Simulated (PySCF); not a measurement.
The calculation used delta-SCF UKS SCAN, pcX-2 on the ionised atom, pcseg-1 elsewhere, spin-free X2C (PySCF 2.14.0). Geometries: PBE0-D3(BJ)/def2-SVP; isolated species, one conformer each. Values against the vacuum level.

Question: Order these sites by rising C 1s binding energy.
A. Carbon in `F[CH2][GeH3]`
B. Carbon in `[CH3][GeH2][F]`
C. C4 in `[F:1][CH:2]1[CH2:3][CH2:4][CH2:5][CH2:6][CH2:7]1`
D. C6 in `[F:1][C:2]([F:3])([F:4])[CH:5]1[CH2:6][CH2:7]1`
E. C2 in `[Br:1][c:2]1[n:3][cH:4][cH:5][cH:6][n:7]1`

Answer: C (290.46 eV), B (290.80 eV), D (291.34 eV), A (292.76 eV), E (293.53 eV).

From the lowest up, the atoms are bonded to: 2 C and 2 H (290.46); 3 H and Ge (290.80); 2 C and 2 H (291.34); F, 2 H and Ge (292.76); 2 N (aromatic in the SMILES) and Br (293.53).

Question: Rank by computed F 1s binding energy, lowest first.
A. Fluorine in `FC(F)(F)C1CC1`
B. Fluorine in `[CH3][GeH2][F]`
C. Fluorine in `FC1CCCCC1`
D. Fluorine in `F[CH2][GeH3]`

Answer: B (691.08 eV), C (691.86 eV), D (692.52 eV), A (693.89 eV).

From the lowest up, the atoms are bonded to: Ge (691.08); C (691.86); C (692.52); C (693.89).

Cost: 5 timed runs behind this (inputs of 8 to 18 atoms) took 4.6 to 67 s of wall time each (median 30 s), on one thread of Arm Neoverse V2 (where recorded). Some hosts were shared with other jobs, which can slow a run.
